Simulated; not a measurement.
Consider the substitution at a C–B bond: `CBCC(O)=S` + NH₃ → `NCC(O)=S` + `BC`.

Program: an electronic-structure code. Geometries: PBE0-D4/def2-TZVP. ΔE: electronic, gas phase. CCSD(T)/CBS adds triple-zeta CCSD(T) − MP2 to the extrapolated MP2 energy (def2 sets, frozen cores). This one scheme is used for every species. DFT in def2-TZVPP. One conformer a species, not always the lowest.

Task: Is it downhill or uphill in electronic energy at CCSD(T)/CBS, and by how much? (Estimate.)

Result: Computed: Uphill: ΔE = +70.5 kJ/mol.

Task: What do these levels give: ωB97M-V, PBE0, MP2/def2-TZVPP, SCS-MP2/def2-TZVPP, MP2/CBS(def2), CCSD/CBS(def2)? (An estimate is asked.)

Result: The calculation gave: ωB97M-V 67.6, PBE0 68.1, MP2/def2-TZVPP 70.8, SCS-MP2/def2-TZVPP 64.1, MP2/CBS(def2) 74.2, CCSD/CBS(def2) 68.7 kJ/mol.

Largest T1 diagnostic among the species: 0.016.

The D4 term adds +3.4 kJ/mol with B3LYP and +2.2 kJ/mol with PBE0; it sums over pairs of atoms, weighted by their polarisabilities, and B3LYP, whose exchange is more repulsive, gets the larger term. In def2-TZVPP, CCSD(T) changes the Hartree–Fock value by +18.3 kJ/mol (the triples alone add +1.9 kJ/mol) and MP2 changes it by +22.0 kJ/mol.

B3LYP here is the variant with VWN-RPA as its local correlation; programs differ in this.

Wall times of runs on species here (4 to 13 atoms): B97M-V/def2-TZVPP single point (2 runs), 1.2 to 3.1 s each on 2 threads; CCSD(T)/def2-TZVPP single point (4 runs), 1.6 s to 16 min each on 2 to 4 threads. They ran on various AMD EPYC and Arm Neoverse processors (where recorded). Some hosts were shared, so the times are rough. The program was a development build.
